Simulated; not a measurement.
Bk3+, configuration [Rn] 5f6 7s1 7p1 (not the ground configuration). All-electron calculation, Dirac Kohn-Sham, PBE, spin-unpolarised, spherical densities, point nucleus; open shells fill j = l - 1/2 first. Program: a radial shooting solver on a logarithmic mesh with Libxc functionals.

X-ray form factor f0, the Fourier transform of the density (f0(0) = 94):

sin(theta)/lambda (1/angstrom)  f0 (electrons)
0.05                                    92.865
0.1                                     89.870
0.15                                    85.858
0.2                                     81.501
0.25                                    77.125
0.3                                     72.870
0.4                                     65.060
0.5                                     58.471
0.6                                     53.016
0.8                                     44.442
1                                       37.912
1.25                                    31.616
1.5                                     26.609
2                                       19.342

Time and hardware: the run behind this needed 0.31 s of wall time on one thread (processor not recorded).
